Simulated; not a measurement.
Reactions of `[NH2][GeH2][Cl]`.

Program: an electronic-structure code. Geometries: PBE0-D4/def2-TZVP. ΔE: electronic, gas phase. CCSD(T)/CBS is the MP2 limit (def2-TZVPP, def2-QZVPP) plus CCSD(T) − MP2 in def2-TZVPP, frozen cores. This one scheme is used for every species, atoms too. Functionals use def2-TZVPP. B3LYP here is the variant with VWN-RPA as its local correlation; programs differ in this. No spin–orbit coupling; open shells (•) take unrestricted orbitals. def2 core potentials past Kr. Bonds to Ge, I, Sb, Sn are less sure, by a few kJ/mol each and by 10 to 20 or more in all where they break to atoms, as the def2 sets lack core-valence functions. Scalar relativity is left out up to krypton. One conformer a species, not always the lowest. Close contacts that the SMILES don't draw, and that count in the energies: Cl···B 2.15 Å in `BC(F)Cl`.

```csv
reaction,CCSD(T)/CBS(def2) (kJ/mol)
`[NH2][GeH2][Cl]` + `C#C` → `C#[C][GeH2][NH2]` + HCl,65
`[NH2][GeH2][Cl]` + `N[SiH](F)[O][SbH2]` → `[NH2][GeH2][O][SiH](N)F` + `[Cl][SbH2]`,-22
`[NH2][GeH2][Cl]` + HI → `[Cl][GeH2][I]` + NH₃,-67
`[NH2][GeH2][Cl]` + `BC(F)C[SiH3]` → `[NH2][GeH2][CH2][SiH3]` + `BC(F)Cl`,98
`[NH2][GeH2][Cl]` + `S[SiH2]Cl` → `Cl[SiH2][S][GeH2][Cl]` + NH₃,-42
`[NH2][GeH2][Cl]` → H• + `[NH][GeH2][Cl]`•,?
`[NH2][GeH2][Cl]` + `O[Si@H](Cl)[Si@H](F)Cl` → `F[SiH](Cl)[GeH2][Cl]` + `N[SiH](O)Cl`,?
`[NH2][GeH2][Cl]` + `C=CC(C)CC` → `C=[CH][GeH]([NH2])[Cl]` + `CCCC`,-25
`[NH2][GeH2][Cl]` + `FC[CH](F)[SnH3]` → `F[CH2][GeH2][Cl]` + `N[CH](F)[SnH3]`,?
`[NH2][GeH2][Cl]` + `F[C](F)F`• → `[NH2][GeH][Cl]`• + `FC(F)F`,-102
```

Task: Fill in the missing values. (Estimate.)

Result: Computed: `[NH2][GeH2][Cl]` → H• + `[NH][GeH2][Cl]`•: +495.5 kJ/mol; `[NH2][GeH2][Cl]` + `O[Si@H](Cl)[Si@H](F)Cl` → `F[SiH](Cl)[GeH2][Cl]` + `N[SiH](O)Cl`: -74.6 kJ/mol; `[NH2][GeH2][Cl]` + `FC[CH](F)[SnH3]` → `F[CH2][GeH2][Cl]` + `N[CH](F)[SnH3]`: +62.0 kJ/mol.

Largest T1 diagnostic: 0.014, for `F[C](F)F`•.

Wall-clock times of runs on species here (2 to 18 atoms): PBE0-D4/def2-TZVPP single point (28 runs), 0.2 to 15 s each on 2 to 4 threads, plus one NVIDIA H100 GPU for 3 of the runs; PBE0-D4/def2-TZVP vibrational analysis (19 runs), 1.5 s to 5.4 min each on 2 to 4 threads. They ran on various AMD EPYC and Arm Neoverse processors (where recorded). Some hosts and some GPUs were shared, so the times are rough. The program was a development build.
